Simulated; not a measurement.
Harmonic frequencies (cm⁻¹) at PBE0-D4/def2-TZVP from the program: 72, 94, 255, 268, 336, 390, 450, 468, 548, 588, 615, 624, 659, 744, 883, 884, 2218, 2219, 2228, 2242, 2249.

Q: Which molecule is it?
A. `C1OCS1`
B. `NB1[SiH2]S1`
C. `Cl[SiH]1[SiH2][SiH2]1`
D. `C=C(F)BCl`

A: C.

Wall-clock times of runs on species here: PBE0-D4/def2-TZVP vibrational analysis (4 runs), 35 s to 2.7 min each. They ran on 2 to 4 threads of various AMD EPYC, Arm Neoverse and Intel Xeon processors (where recorded). Some shared hosts; development build.
